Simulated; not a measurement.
Isomers of C$_{2}$H$_{5}$BS, relaxed with PBE0-D4/def2-TZVP; electronic energies, one conformer each and not always the lowest. Functionals use def2-TZVPP; CBS adds triple-zeta CCSD(T) − MP2 to the MP2 limit of def2-TZVPP and def2-QZVPP.

**Question.** Order them by energy at frozen-core CCSD(T)/CBS, lowest first. (Best estimate.)
A. `CBC=S`
B. `BC(C)=S`
C. `CB1CS1`
D. `BSC=C`
E. `BC(=C)S`

**Answer.** C (0.0 kcal/mol), D (15.4 kcal/mol), A (27.2 kcal/mol), B (29.4 kcal/mol), E (34.2 kcal/mol).

**Question.** How do PBE-D4, B2PLYP, r2SCAN-D4, PBE0-D4 place them (kcal/mol, against `CB1CS1`)? (An estimate is asked.)

**Answer.** The program gave:
```tsv
isomer	PBE-D4	B2PLYP	r2SCAN-D4	PBE0-D4
`BC(C)=S`	27.7	28.3	29.3	30.4
`CBC=S`	28.0	26.6	28.9	30.5
`BC(=C)S`	37.6	34.0	37.9	38.5
`BSC=C`	17.7	14.9	18.1	18.9
```

Wall-clock times of runs on species here: PBE0-D4/def2-TZVP vibrational analysis (5 runs), 79 s to 2.1 min each. They ran on 2 threads of various AMD EPYC and Arm Neoverse processors. Shared hosts; development build.
